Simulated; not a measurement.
Input (wB97X-V/def2-TZVPD):

Input:
```yaml
crystal:
  periodic: [false, false, false]
  atoms:
    - {symbol: W, position_ang: [0.00432352, -0.01620327, 0.00235466]}
    - {symbol: H, position_ang: [0.67534237, 1.52778282, 0.42717042]}
    - {symbol: H, position_ang: [-0.32034178, 0.43507741, 1.64420452]}
    - {symbol: H, position_ang: [-0.88043414, -1.41661366, 0.71390872]}
    - {symbol: H, position_ang: [1.63469902, -0.19174819, -0.61143174]}
    - {symbol: H, position_ang: [-0.03956297, 1.07968962, -1.34364703]}
    - {symbol: H, position_ang: [-1.38964281, -0.23514632, -1.00444950]}
basis:
  gaussian:
    orbitals: def2-TZVPD
hamiltonian:
  xc: {name: wB97X-V}
```

End of the output:

```
integrals: 0.04 GiB planned
692 factors; their error is unknown
integrals: 0.07 GiB planned
296 factors; integrals over basis functions are off by at most 8.0e-6 eV
mean field: 0.39 GiB planned
mean field evaluation 1: about -1917.4337 eV, gradient 1.6e1 eV
mean field evaluation 2: about -1917.6560 eV, gradient 1.5e1 eV
mean field evaluation 4: about -1918.2128 eV, gradient 8.0e-1 eV
mean field evaluation 8: about -1918.2247 eV, gradient 3.8e-2 eV
mean field evaluation 16: about -1918.2243 eV, gradient 2.1e-4 eV
mean field -1918.22427199 eV, -70.4934417765 hartree, gradient 6.6e-5 eV, S^2 0.000000; 0 other end points of the search recorded, 0 dependent functions left out
reference -1918.22426806 eV, -70.4934416319 hartree; 10, 10 occupied and 87, 87 virtual orbitals, 692 factors
Total energy: -1918.22426806 eV, -70.4934416319 hartree
```

This state (charge 0, singlet) is run at the relaxed geometry of the species with charge -1 and multiplicity 2.
